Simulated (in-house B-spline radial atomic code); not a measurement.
Radial electron density of Po³⁺, [Xe] 4f14 5d10 6s2 (6p1/2)1. Method: Dirac-Hartree-Fock, average of the jj configuration, Fermi nucleus of rms radius 5.5628 fm. Calculated with a B-spline radial code for spherical atoms.

Columns: r (bohr), 4πr²n(r) (electrons per bohr), bar.

```
0.000371    3.246 #
0.000463    4.572 #
0.000577    6.387 ##
 0.00072    8.883 ##
0.000899    12.28 ###
 0.00112    16.78 #####
  0.0014    22.81 ######
 0.00175    30.63 ########
 0.00218    40.34 ###########
 0.00272    52.29 ##############
 0.00339    66.18 ##################
 0.00423    81.59 #######################
 0.00528    97.23 ###########################
 0.00659    111.2 ###############################
 0.00822      121 ##################################
  0.0103    124.7 ###################################
  0.0128    121.8 ##################################
   0.016    114.8 ################################
  0.0199      110 ##############################
  0.0249    114.1 ################################
   0.031    129.7 ####################################
  0.0387    149.8 #########################################
  0.0483    158.9 ############################################
  0.0603    148.1 #########################################
  0.0752    129.9 ####################################
  0.0938    128.5 ####################################
   0.117    145.5 ########################################
   0.146    147.3 #########################################
   0.182      116 ################################
   0.227    87.94 ########################
   0.284    94.41 ##########################
   0.354    102.5 ############################
   0.442    78.82 ######################
   0.551    46.08 #############
   0.688    30.97 #########
   0.858    26.54 #######
    1.07    19.81 #####
    1.34    11.55 ###
    1.67    6.014 ##
    2.08    2.978 #
     2.6    1.249 
    3.24   0.3802 
    4.04  0.07054 
    5.04 0.006881 
    6.29 0.0003007 
    7.85 4.873e-06
```

On this grid the curve has 4 maxima, near 0.0103, 0.0483, 0.146, 0.354 bohr.

The 6s1/2 radial function P(r) = rR(r), positive near the nucleus, with its small component Q(r) (sign convention: Q ≈ (P' + κP/r)/2c):

```
r (bohr)          P          Q
0.000238    0.01384  -0.004276
0.000371    0.01956  -0.006418
0.000577    0.02727  -0.009254
0.000899    0.03757   -0.01305
  0.0014    0.05071   -0.01804
 0.00218    0.06635   -0.02435
 0.00339    0.08244   -0.03177
 0.00528    0.09381   -0.03941
 0.00822    0.08988   -0.04492
  0.0128    0.05519   -0.04412
  0.0199    -0.0206   -0.03197
   0.031     -0.115  -0.007026
  0.0483    -0.1363    0.01956
  0.0752    0.01657    0.02367
   0.117     0.2028  -0.002069
   0.182    0.02526     -0.018
   0.284    -0.2935   0.002391
   0.442    0.07348    0.01138
   0.688     0.4424  -0.004138
    1.07    -0.2176  -0.006385
    1.67    -0.8391   0.001137
     2.6    -0.5571   0.002475
    4.04    -0.1172  0.0006419
    6.29  -0.005167  3.099e-05
```

Cost: the calculation behind this needed 1.4 s of wall time on one thread (processor not recorded).
